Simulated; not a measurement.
Results of a calculation; reference values are marked as such.
The dubnium ion Db12+, 93 electrons, occupied as [Rn] 5f7. Level of theory: non-relativistic Kohn-Sham, TPSS, spin-polarised, spherical densities, point nucleus; open shells are filled with parallel spins first (spin-orbit coupling, left out, can overturn this in heavy ions); meta-GGA in the generalised Kohn-Sham scheme; relativity is left out, which matters for an element this heavy (a radial shooting solver on a logarithmic mesh with Libxc functionals).

Unscreened Slater integrals over Kohn-Sham orbitals (cm^-1). They are taken over the spin-up orbitals.

integral    value
F0(6p,6p)  159970
F2(6p,6p)   88636
F0(6p,6s)  163960
G1(6p,6s)  114920
F0(6p,5f)  187530
F2(6p,5f)   74290
G2(6p,5f)   27959
G4(6p,5f)   24275
F0(6p,5d)  192070
F2(6p,5d)   67949
G1(6p,5d)   17149
G3(6p,5d)   17786
F0(6s,6s)  168410
F0(6s,5f)  195150
G3(6s,5f)   30695
F0(6s,5d)  200240
G2(6s,5d)   21099
F0(5f,5f)  264950
F2(5f,5f)  137380
F4(5f,5f)   92570
F6(5f,5f)   69202
F0(5f,5d)  280540
F2(5f,5d)  145430
F4(5f,5d)   98317
G1(5f,5d)  180720
G3(5f,5d)  114910
G5(5f,5d)   83313
F0(5d,5d)  299730
F2(5d,5d)  159450
F4(5d,5d)  109720

Derived for the open shells (J is the average intra-shell exchange parameter used in DFT+U). 5f: F4/F2 = 0.674, F6/F2 = 0.504, J = (286 F2 + 195 F4 + 250 F6)/6435 = 11600 cm^-1.

Time and hardware: the run behind this took 0.2 s of wall time on one thread (processor not recorded).
